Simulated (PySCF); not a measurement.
Spectrum to structure. The calculation used PySCF 2.14.0, density-fitted response routines, TDDFT B3LYP/def2-SVPD, vertical, gas phase, core orbitals frozen in the response. Geometries: GFN2-xTB, one conformer each.

| state | λ (nm) | f |
| --- | --- | --- |
| S1 | 215.4 | 0.014 |
| S2 | 185.6 | 0.0010 |
| S3 | 183.4 | 0.0002 |
| S4 | 177.7 | 0.315 |
| S5 | 169.4 | 0.0009 |
| S6 | 161.5 | 0.018 |
| S7 | 160.5 | 0.0043 |
| S8 | 156.0 | 0.0037 |

Triplets computed (Tamm–Dancoff): 4.38, 5.47, 6.47 eV.

Orbital energies (eV): HOMO-3 -11.51, HOMO-2 -10.14, HOMO-1 -9.83, HOMO -6.83, LUMO 0.02, LUMO+1 0.19, LUMO+2 0.72.

Task: Which candidate is it? All have the formula C4H4F4O2.
A. `F[C@@H]1C[C@@H](F)OC(F)(F)O1`
B. `F/C=C(\OC)OC(F)(F)F`
C. `F[C@@H]1OC[C@@H](C(F)(F)F)O1`

Result: B. Its S1, at 5.76 eV, is the lowest among the candidates; the nearest of the others has S1 at 7.94 eV. S1 is HOMO→LUMO (94%). Löwdin shares by element: HOMO carbon 53% or more, oxygen 17% or more, fluorine 14% or more (atoms not listed hold the other 16%); LUMO carbon 51% or more, fluorine 10% or more (atoms not listed hold the other 39%). At the same level the other candidates give, for their lowest levels:
- `F[C@@H]1C[C@@H](F)OC(F)(F)O1`: 149 nm (f 0.002); 143 nm (f 0.010); 134 nm (f 0.011); 131 nm (f 0.005); 130 nm (f 0.021); T1 8.16 eV; HOMO -9.16, LUMO 0.05 eV
- `F[C@@H]1OC[C@@H](C(F)(F)F)O1`: 156 nm (f 0.001); 149 nm (f 0.007); 143 nm (f 0.005); 141 nm (f 0.014); 138 nm (f 0.007); T1 7.77 eV; HOMO -8.77, LUMO 0.14 eV

The values belong to the conformer `[CH3:1][O:2]/[C:3](=[CH:4]\[F:5])[O:6][C:7]([F:8])([F:9])[F:10]`: C1–O2–C3–C4 0°, O2–C3–O6–C7 0°, C3–O6–C7–F8 180°.

Without π bonds the low states are Rydberg-like; a valence basis with one diffuse set may place them up to an eV too high.

Time and hardware: 3 timed runs behind this (TDDFT B3LYP/def2-SVPD; inputs of 14 atoms) needed 1.7 to 1.8 min of wall time each, on one thread of Arm Neoverse N1. The hosts were shared, so the times are rough.
